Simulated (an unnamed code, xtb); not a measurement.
**C3H2Be: 3 structures ranked**

3 gas-phase structures of C3H2Be, found in a search over its isomers (lower ones may exist). Each was relaxed with GFN2-xTB:

A. `[Be]1[C]C=[CH]1`, a triplet
B. a singlet given by its coordinates
C. a triplet given by its coordinates

C (Å):

```xyz
6

C    -1.7045    0.1085    0.7120
C    -0.5441    0.5779    1.2110
C     0.5229    1.0020    1.6771
Be    2.0076    1.5459    2.2357
H    -2.4582   -0.3166    1.3543
H    -1.9054    0.1368   -0.3468
```

Close contacts (Å): C1–C2 1.35, C2–C3 1.24, C3–Be4 1.68, C1–H5 1.08, C1–H6 1.08.

B (Å):

```xyz
6

C     0.7781    1.8452   -0.2738
C    -0.1004    0.9225    0.2140
C    -0.0129    1.1831   -1.2183
Be   -0.7906    0.1135    1.5101
H     1.5254    2.5466    0.0170
H    -1.2916   -0.4747    2.5197
```

Close contacts (Å): C1–C2 1.36, C1–C3 1.40, C2–C3 1.46, C2–Be4 1.68, C1–H5 1.07, Be4–H6 1.27.

Task: Make a reasoned guess at their ranking by r2SCAN-D4/def2-SVP single-point energy.

Result: Calculated order at r2SCAN-D4/def2-SVP: C (0.0), B (61.8), A (151.8) kJ/mol.

Energies above the lowest of each column, in kJ/mol; the last columns are at PBE0-D3(BJ)/pcseg-1 geometries and were run for some of them only (a dash: not run or not comparable):

```tsv
structure	HF/STO-3G	r2SCAN-D4/def2-SVP	PBE0-D3(BJ)/pcseg-1
C	0.0	0.0	0.0
B	120.7	61.8	40.5
A	129.0	151.8	–
```

Every level run on C puts it lowest or level with the lowest. Some further structures that were screened fall inside this span and aren't listed. Frequencies (PBE0-D3(BJ)/pcseg-1) were run for C alone. GFN2-xTB has no spin polarisation and isn't compared across spin states. Open shells are spin-unrestricted, some with notable spin contamination.

Programs: unnamed code, xtb 6.7.1.

Wall time of the runs with 6 atoms in the input: unnamed code (10 runs), 0.31 s to 2.1 min each. They ran on one thread of Intel Xeon at 2.5 GHz (Skylake/Cascade Lake). The times give a sense of scale. The hosts were shared with other jobs. The unnamed code was a development build.
